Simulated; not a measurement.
Problem. Md3+, 98 electrons, occupied as [Rn] 5f12. Calculated with a radial shooting solver on a logarithmic mesh with Libxc functionals: Dirac Kohn-Sham, Slater X-alpha with alpha = 0.963, spin-unpolarised, spherical densities, point nucleus; open shells fill j = l - 1/2 first. Some entries of the table are withheld. Estimate them.

orbital  occ.  eigenvalue (eV)  <1/r> (bohr^-1)  <r^2> (bohr^2)
1s1/2       2        -146737.8            148.3       0.0001972
2s1/2       2        -28536.40            38.37        0.002855
2p1/2       2              (1)            38.19             (2)
2p3/2       4              (3)            25.48             (4)
3s1/2       2        -7457.604            13.76         0.01856
3p1/2       2        -7035.905            13.63         0.01649
3p3/2       4        -5564.059            10.24         0.02248
3d3/2       4        -4921.774            10.15             (5)
3d5/2       6        -4640.863            9.547             (6)
4s1/2       2        -2032.614            5.903         0.08425
4p1/2       2        -1836.549            5.782         0.08296
4p3/2       4        -1433.168            4.621          0.1082
4d3/2       4        -1129.622            4.454          0.1047
4d5/2       6        -1058.209            4.239          0.1123
4f5/2       6        -656.9305            4.009          0.1004
4f7/2       8        -636.7939            3.929          0.1039
5s1/2       2        -497.4782            2.690          0.3409
5p1/2       2              (7)            2.574          0.3621
5p3/2       4              (8)            2.125          0.4731
5d3/2       4        -191.1210              (9)          0.5647
5d5/2       6        -175.3542             (10)          0.6093
6s1/2       2         -97.5294            1.132           1.603
6p1/2       2         -72.3150            1.015            (11)
6p3/2       4         -54.5200           0.8299            (12)
5f5/2       6         -43.7171            1.346           1.149
5f7/2       6         -41.2522            1.309           1.217

Solution. 
(1) 2p1/2 eigenvalue (eV): -27613.91
(2) 2p1/2 <r^2> (bohr^2): 0.001921
(3) 2p3/2 eigenvalue (eV): -21394.51
(4) 2p3/2 <r^2> (bohr^2): 0.003073
(5) 3d3/2 <r^2> (bohr^2): 0.01663
(6) 3d5/2 <r^2> (bohr^2): 0.01820
(7) 5p1/2 eigenvalue (eV): -415.7330
(8) 5p3/2 eigenvalue (eV): -309.5195
(9) 5d3/2 <1/r> (bohr^-1): 1.910
(10) 5d5/2 <1/r> (bohr^-1): 1.823
(11) 6p1/2 <r^2> (bohr^2): 1.946
(12) 6p3/2 <r^2> (bohr^2): 2.709

The calculation behind this took 0.18 s of wall time on one thread (processor not recorded).
